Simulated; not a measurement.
A barrier at the coupled-cluster level

Start structure (SiNH5Cl2, singlet), relaxed at PBE0-D4/def2-TZVP:

```
atom    x (Å)    y (Å)    z (Å)
 Si1  -0.7408  -1.3899  -0.0156
  H2   0.6848  -1.2813   0.3263
 Cl3  -0.9051  -2.6305  -1.6398
 Cl4  -1.7083  -2.2333   1.5832
  H5  -1.4228  -0.1287  -0.3409
  H6   1.8741   1.5956   0.2783
  N7   0.8967   1.6624   0.0213
  H8   0.4617   2.3011   0.6764
  H9   0.8599   2.1047  -0.8893
```

The step: SiH₂Cl₂ ([Cl][SiH2][Cl]) + NH₃ → SiNH₃Cl₂ ([NH2][SiH]([Cl])[Cl]) + H₂; bonds formed: Si1–N7, H2–H6; bonds broken: Si1–H2, H6–N7. Program: an electronic-structure code. Basis: def2-TZVPP and def2-QZVPP. Cores are frozen in the correlated methods. Extrapolation: Hartree–Fock as exp(−7.88 √X), correlation as X^−2.97. Energies below are by CCSD(T) at an estimated basis limit (MP2 extrapolated from triple and quadruple zeta, plus CCSD(T) − MP2 in triple zeta).

(1) What are the electronic barrier and the energy of the step, from the start structure to the end structure? (Judge from chemistry; the value comes from the calculation.)

T1 diagnostic: at most 0.010. The start structure is not quite a true minimum (one mode of 37i cm⁻¹).

Answers

(1) Computed: Barrier 181.9 kJ/mol; step energy -39.0 kJ/mol (downhill); reverse barrier, their difference, 221.0 kJ/mol. Barrier and step energy count from the start structure, the reverse barrier from the end structure.

The saddle point: One imaginary mode of 1468i cm⁻¹.
| pair | start (Å) | saddle (Å) | end (Å) |
| --- | --- | --- | --- |
| Si1–N7 | 3.46 | 1.85 | 1.69 |
| H2–H6 | 3.11 | 1.06 | 0.75 |
| Si1–H2 | 1.47 | 1.75 | 4.26 |
| H6–N7 | 1.01 | 1.28 | 2.92 |

Zero-point energy (harmonic, PBE0-D4): ZPE is 147.4 kJ/mol at the start and 141.0 kJ/mol at the saddle, so the barrier goes from 181.9 to 175.5 kJ/mol.

Labels in which every atom is bracketed show which atoms are joined, not bond orders.

For scale, one of the runs: CCSD(T)/def2-TZVPP, 227 basis functions, launched by `dft run in.yaml --threads 4 --pin off --events-out ev --progress --plain --max-ram 9574MiB`. Time: 68 s of wall clock on 4 CPU threads of an Arm Neoverse V2; the host was shared. Peak host memory: 3.5 GiB.
